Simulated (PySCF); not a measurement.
C6H9BrO2.
Atom-mapped SMILES: `[CH3:1][O:2][C@@:3]1([C:4](=[O:5])[Br:6])[CH2:7][C@@H:8]1[CH3:9]` (hydrogens: H10, H11, H12 on C1; H13, H14 on C7; H15 on C8; H16, H17, H18 on C9)

Structure used (PBE0-D3(BJ)/def2-SVP), in Å, numbered top down from 1:
```
atom  x, y, z in Å
C1     1.753    0.165   -0.103
O2     0.449    0.314    0.403
C3    -0.557    0.008   -0.487
C4    -0.680    1.034   -1.569
O5    -0.177    2.102   -1.546
Br6   -1.711    0.506   -3.178
C7    -0.896   -1.452   -0.685
C8    -1.770   -0.610    0.184
C9    -3.207   -0.287   -0.118
H10    1.986    0.928   -0.865
H11    2.441    0.294    0.742
H12    1.906   -0.839   -0.540
H13   -0.205   -2.152   -0.209
H14   -1.280   -1.753   -1.662
H15   -1.543   -0.694    1.252
H16   -3.485    0.696    0.293
H17   -3.856   -1.042    0.351
H18   -3.420   -0.281   -1.194
```

Level: PBE0/pcSseg-1 in PySCF, non-relativistic, on one gas-phase PBE0-D3(BJ)/def2-SVP geometry that isn't relaxed in the solvent. The solvent is an IEF-PCM continuum (cavity from Bondi-type radii × 1.2). Specific hydrogen bonds and non-electrostatic terms are outside this model. Spin–orbit coupling is left out although an atom past zinc is present.

```
run  E − E(gas) (kcal/mol)  HOMO (eV)  HOMO–LUMO gap (eV)  dipole (D)
gas                   0.00      -7.88                6.66        3.00
  P                  -3.54      -7.84                6.58        3.65
  Q                  -2.22      -7.85                6.61        3.39
```

**Question.** The runs were made in benzene and chloroform. Which run belongs to which solvent?

**Answer.** P = chloroform, Q = benzene. The dielectric constants are 2.271 (benzene), 4.711 (chloroform), and the energy falls further as ε rises. In this model the ground state sees the solvent through ε alone.

**Question.** How constant is the ratio of the lowering to (ε − 1)/(2ε + 1)?

**Answer.** 
| solvent | (ε − 1)/(2ε + 1) | E − E(gas) (kcal/mol) | ratio (kcal/mol) | polarisation term (kcal/mol) |
| --- | --- | --- | --- | --- |
| benzene | 0.229 | -2.22 | -9.7 | -2.37 |
| chloroform | 0.356 | -3.54 | -9.9 | -3.94 |

The ratio changes by +2.7 % in size from benzene to chloroform. The polarisation term is half the interaction of the solute with the induced surface charges.

Timing: 3 timed runs behind this (PBE0/pcSseg-1 NMR shielding; inputs of 18 atoms) took 37 to 39 s of wall time each, on one thread of Arm Neoverse V2. The hosts were shared with other jobs.
